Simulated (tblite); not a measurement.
All values are computed: GFN2-xTB (tblite) harmonic vibrations without scaling, gas phase. Errors from tens to a few hundred cm⁻¹ against measured bands are possible. Modes of hydrogen on silicon can be 10 to 20 % off. One conformer each. Thermal functions are those of the rigid rotor and harmonic oscillator, without mixing of conformers.

Question: Order these by their ideal-gas entropy at 200 K and 1 bar, highest first (J/(mol K)).
A. `CSC[Si@@]1(N)CCN1C`
B. `C=C[P+]1(C)CCC1`
C. `N#CC1[SiH2]C[SiH2]1`
D. `C1=CC=C(OC(C)C)[SiH2]1`
E. `CC1(S[Si](C)(N)N)CC1`
F. `CCS(=O)(=O)C/C=N\C`
G. `OC(C1=C(C[SiH2]1)C[SiH3])=O`

Answer: A (417.9), E (409.6), F (391.4), G (384.5), D (360.9), B (339.7), C (320.8).

```
                     SMILES  atoms  mass (u)  symmetry number  modes under 300 cm⁻¹  ZPE (kJ/mol)  S translation (J/(mol K))  S rotation  S vibration      S     Cp
         CSC[Si@@]1(N)CCN1C     23    162.06                1                    13         495.6                      164.0       122.0        131.9  417.9  155.6
       CC1(S[Si](C)(N)N)CC1     23    162.06                1                    14         495.3                      164.0       120.8        124.8  409.6  164.4
         CCS(=O)(=O)C/C=N\C     20    149.05                1                     9         416.5                      163.0       119.0        109.4  391.4  134.0
O=C(O)C1=C(C[SiH3])C[SiH2]1     19    158.02                1                     8         339.1                      163.7       121.9         98.9  384.5  138.7
       CC(C)OC1=CC=C[SiH2]1     21    140.07                1                     7         437.5                      162.2       118.8         79.9  360.9  128.9
            C=C[P+]1(C)CCC1     19    115.07                1                     7         420.7                      159.7       112.5         67.5  339.7  107.8
        N#CC1[SiH2]C[SiH2]1     13    113.01                1                     3         220.4                      159.5       112.0         49.3  320.8   98.2
```

Entropies and Cp are for 200 K and 1 bar.

Time and hardware: 4 of the runs behind this (GFN2-xTB harmonic vibrations; inputs of 19 to 23 atoms) took 1.1 to 3.6 s of wall time each, on one thread of various Arm Neoverse and Intel Xeon processors. The hosts were shared with other jobs, which can slow a run.
